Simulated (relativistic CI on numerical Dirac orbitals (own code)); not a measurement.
## Md LIII: q coefficients and field-shift factors

Method of calculation: Dirac-Coulomb-Breit CI, orbitals from a KLI potential per configuration, derivatives by finite differences, unscaled Slater integrals, QED left out (own radial code, finite nucleus).

Configurations in the expansion (outside the closed core [Ar] 3d10 4p6): 4s2 4d10 4f3, 4s2 4d10 4f2 5s, 4s2 4d10 4f2 5p, 4s2 4d10 4f 5s2, 4s 4d10 4f4, 4s2 4d10 4f 5s 5p, 4s2 4d10 4f2 5d, 4s2 4d9 4f2 5s2. Levels of other configurations are missing.

With x = (α/α₀)² − 1 an excitation energy changes as ω = ω₀ + qx; K = 2q/ω₀ is the relative enhancement. Terms are leading LS components, so labels can repeat. The field-shift factor is F = δν/δ⟨r²⟩ for the transition from the lowest level.

Lowest level 4s2 4d10 4f3 4I°_9/2.

| Level | ω₀ (cm⁻¹) | q (cm⁻¹) | K | F (GHz/fm²) |
| --- | --- | --- | --- | --- |
| 4s2 4d10 4f3 2D°_3/2 | 74782 | 3352 | 0.0896 | 2.95 |
| 4s2 4d10 4f3 4G°_5/2 | 120990 | 8997 | 0.149 | 5.51 |
| 4s2 4d10 4f3 4I°_11/2 | 182999 | 187500 | 2.05 | 33 |
| 4s2 4d10 4f3 2G°_9/2 | 221398 | 183600 | 1.66 | 33.8 |
| 4s2 4d10 4f3 2K°_13/2 | 245041 | 193000 | 1.58 | 36.2 |
| 4s2 4d10 4f3 4F°_5/2 | 250383 | 189600 | 1.51 | 35.5 |
| 4s2 4d10 4f3 4S°_3/2 | 252498 | 190700 | 1.51 | 35.7 |
| 4s2 4d10 4f3 2G°_7/2 | 253100 | 188000 | 1.49 | 35.5 |
| 4s2 4d10 4f3 2L°_15/2 | 279090 | 189200 | 1.36 | 37 |
| 4s2 4d10 4f3 4G°_7/2 | 287094 | 196000 | 1.37 | 37.8 |
| 4s2 4d10 4f3 4D°_1/2 | 309252 | 189300 | 1.22 | 37.7 |
| 4s2 4d10 4f3 4D°_5/2 | 309889 | 186400 | 1.2 | 37.2 |
| 4s2 4d10 4f3 2I°_11/2 | 310362 | 188000 | 1.21 | 37.7 |
| 4s2 4d10 4f3 4D°_3/2 | 310681 | 187600 | 1.21 | 37.4 |
| 4s2 4d10 4f3 2H°_9/2 | 337078 | 205600 | 1.22 | 41.1 |
| 4s2 4d10 4f3 4I°_13/2 | 396367 | 365200 | 1.84 | 65.7 |
| 4s2 4d10 4f3 2H°_9/2 | 434785 | 372000 | 1.71 | 67.9 |
| 4s2 4d10 4f3 4F°_7/2 | 438018 | 295400 | 1.35 | 57.2 |
| 4s2 4d10 4f3 4I°_15/2 | 442145 | 374200 | 1.69 | 68.8 |
| 4s2 4d10 4f3 2H°_11/2 | 445483 | 370700 | 1.66 | 68.2 |
| 4s2 4d10 4f3 2G°_7/2 | 453791 | 314300 | 1.39 | 60.5 |
| 4s2 4d10 4f3 4S°_3/2 | 458276 | 375600 | 1.64 | 69.1 |
| 4s2 4d10 4f3 2D°_5/2 | 479947 | 377300 | 1.57 | 70.2 |

At this charge energies of transitions that change n are usually good to better than 1 %, and those within a shell (Δn = 0) to a few per cent.
